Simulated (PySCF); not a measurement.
**Finite-field polarisability of Pb⁻ (lead, charge -1)**

[Xe] 4f14 5d10 6s2 6p3, high-spin 4S determinant. Computed with PySCF 2.14 in aug-cc-pVTZ-PP with ECP60MDF (6s5p4d2f, 55 functions), with a scalar-relativistic core potential. Frozen: 5s2 5p6 5d10. Energy changes in a uniform field (μhartree):

| axis | F (au) | HF | MP2 | CCSD | CCSD(T) |
| --- | --- | --- | --- | --- | --- |
| x | 0.001 | -94.818 | -93.785 | -95.561 | -96.053 |
| x | 0.002 | -379.929 | -375.618 | -382.763 | -384.711 |

Question: Derive α along x at CCSD(T) from the two fields.

Answer: With ΔE = −αF²/2 − γF⁴/24, α = −(16 ΔE(F) − ΔE(2F))/(6F²) = 192.0 bohr³.

Question: And the mean polarisability at each level?

Answer: HF 189.5, MP2 187.5, CCSD 191.0, CCSD(T) 192.0 bohr³.

The polarisability of an anion needs two sets of diffuse s and p functions; this basis lacks them, so these values show the method and not the converged property.

Spin-orbit coupling is strong in this species (close to jj coupling), so the high-spin LS determinant is a model state, not a physical level.
